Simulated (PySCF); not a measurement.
Order these species by their calculated properties.

Each SMILES stands for a single optimised conformer of the isolated species, non-relativistic unless stated; the electronic structure was computed with PySCF and density fitting.

Dipoles, sizes and rotational constants follow the conformer. The torsions of the flexible species, by atom-mapped SMILES:
- `[CH3:1][SiH2:2][Si@H:3]([SiH3:4])[PH2:5]`: C1–Si2–Si3–Si4 -49°, H–P5–Si3–Si2 57°, H–P5–Si3–Si2 -36°
- `[SiH3:1][CH2:2][Si@@H:3]([SiH3:4])[PH2:5]`: Si1–C2–Si3–Si4 -66°, H–P5–Si3–C2 22°, H–P5–Si3–C2 -70°
- `[CH3:1][N:2]([CH3:3])[P+:4]1([CH3:5])[CH:6]=[CH:7]1`: C1–N2–P4–C5 164°
- `[CH3:1][CH2:2][SiH2:3][Cl:4]`: C1–C2–Si3–Cl4 180°
- `[CH3:1][C:2]([CH2:3][F:4])([CH2:5][F:6])[CH2:7][CH2:8][F:9]`: C1–C2–C3–F4 63°, C1–C2–C5–F6 65°, C1–C2–C7–C8 62°, C2–C7–C8–F9 72°
- `[CH3:1]/[C:2]([SiH3:3])=[P:4]\[c:5]1[cH:6][cH:7][s:8][cH:9]1`: C2–P4–C5–C6 -66°

Question: Rank by HOMO energy, lowest first (B3LYP/def2-SVPD at GFN2-xTB geometries).
A. `C[SiH2][Si@H]([SiH3])P`
B. `C#C[C@H]1C(=C)[SiH2]C1=O`
C. `CC[SiH2]Cl`
D. `[Si@H](C[SiH3])([SiH3])P`
E. `CN(C)[P+]1(C)C=C1`
F. `CC#Cc1c[nH+]ccn1`

Answer: E (-11.43 eV), F (-11.32 eV), C (-8.21 eV), D (-7.13 eV), A (-6.93 eV), B (-6.64 eV).

Question: Rank by electronic spatial extent ⟨r²⟩ about the centre of nuclear charge, lowest first (B3LYP/def2-SVPD at GFN2-xTB geometries).
A. `C#C[C@H]1C(=C)[SiH2]C1=O`
B. `[SiH3]C[Si@@H]([SiH3])P`
C. `CN(C)[P+]1(C)C=C1`
D. `CC[SiH2]Cl`
E. `[Si@@H](P)([SiH2]C)[SiH3]`
F. `CC#Cc1c[nH+]ccn1`

Answer: D (697 bohr²), C (931 bohr²), A (1109 bohr²), B (1442 bohr²), F (1465 bohr²), E (1535 bohr²).

Question: Rank by HOMO–LUMO gap, lowest first (B3LYP/def2-SVPD at GFN2-xTB geometries).
A. `CN(C)[P+]1(C)C=C1`
B. `C#C[C@H]1C(=C)[SiH2]C1=O`
C. `CC#Cc1c[nH+]ccn1`
D. `C[SiH2][Si@H]([SiH3])P`
E. `CC[SiH2]Cl`
F. `[SiH3]C[Si@@H]([SiH3])P`

Answer: C (3.81 eV), B (4.36 eV), A (5.60 eV), D (6.10 eV), F (6.71 eV), E (8.14 eV).

Give the two extremes of that set in kcal/mol.

`CC#Cc1c[nH+]ccn1`: 88 kcal/mol; `CC[SiH2]Cl`: 188 kcal/mol.

Question: Rank by lowest singlet excitation, lowest first (TDDFT B3LYP/def2-SVPD at GFN2-xTB geometries).
A. `[SiH3]C[Si@@H]([SiH3])P`
B. `CC[SiH2]Cl`
C. `[nH+]1cc(ncc1)C#CC`
D. `C#C[C@H]1C(=C)[SiH2]C1=O`
E. `C[SiH2][Si@H]([SiH3])P`
F. `CN(C)[P+]1(C)C=C1`

Answer: D (2.97 eV), C (3.22 eV), F (4.57 eV), E (5.30 eV), A (5.80 eV), B (7.11 eV).

By how much do the two ends of that ranking differ?

By 4.14 eV, between `CC[SiH2]Cl` and `C#C[C@H]1C(=C)[SiH2]C1=O`.

Question: Rank by static isotropic polarisability, lowest first (B3LYP/def2-SVPD at GFN2-xTB geometries).
A. `CC#Cc1c[nH+]ccn1`
B. `[SiH3]C[Si@@H]([SiH3])P`
C. `CC[SiH2]Cl`
D. `CN(C)[P+]1(C)C=C1`
E. `C#C[C@H]1C(=C)[SiH2]C1=O`
F. `C[SiH2][Si@H]([SiH3])P`

Answer: C (65.5 au), D (82.3 au), E (97.9 au), A (101.8 au), B (125.1 au), F (131.6 au).

By how much do the two ends of that ranking differ?

By 66.1 au, between `C[SiH2][Si@H]([SiH3])P` and `CC[SiH2]Cl`.

Question: Rank by smallest rotational constant, highest first (GFN2-xTB).
A. `[C@@H]1(C([SiH2]C1=O)=C)C#C`
B. `CN(C)[P+]1(C)C=C1`
C. `C/C([SiH3])=P\C1=CSC=C1`
D. `CC(CF)(CF)CCF`
E. `C([SiH2]Cl)C`
F. `P[Si@@H]([SiH3])[SiH2]C`

Answer: E (1.747 GHz), B (1.398 GHz), A (1.069 GHz), D (0.876 GHz), F (0.772 GHz), C (0.435 GHz).

Timing: 8 timed runs behind this (inputs of 11 to 20 atoms) needed 10 to 94 s of wall time each (median 57 s), on one thread of various AMD EPYC, Arm Neoverse and Intel Xeon processors (where recorded). Some hosts were shared, so the times are rough.
